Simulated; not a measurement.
Question: All-electron calculation, scalar-relativistic Kohn-Sham, LDA (Slater exchange, VWN5 correlation), spin-unpolarised, spherical densities, finite nucleus; Fermi nuclear charge, rms radius of each element as measured or else 0.836 A^(1/3) + 0.57 fm. Program: a radial shooting solver on a logarithmic mesh with Libxc functionals. Response by self-consistent Sternheimer equations with the Hartree and adiabatic LDA kernel, the relativistic mass of each level held fixed and spin-orbit coupling left out. For heavy and open-shell atoms this level of theory can miss by tens of per cent. Estimate the static dipole polarisabilities of Bk3+ ([Rn] 5f8) and Ar+ ([Ne] 3s2 3p5) and the C6 coefficients of the three pairs.

Answer: alpha = 8.163 and 7.101 bohr^3; C6 = 58.23 (Bk3+-Bk3+), 42.06 (Bk3+-Ar+), 32.12 (Ar+-Ar+) hartree bohr^6.

Time and hardware: of two timed runs behind this, the shorter needed 0.28 s of wall time and the longer 1.1 s, on one thread (processor not recorded).
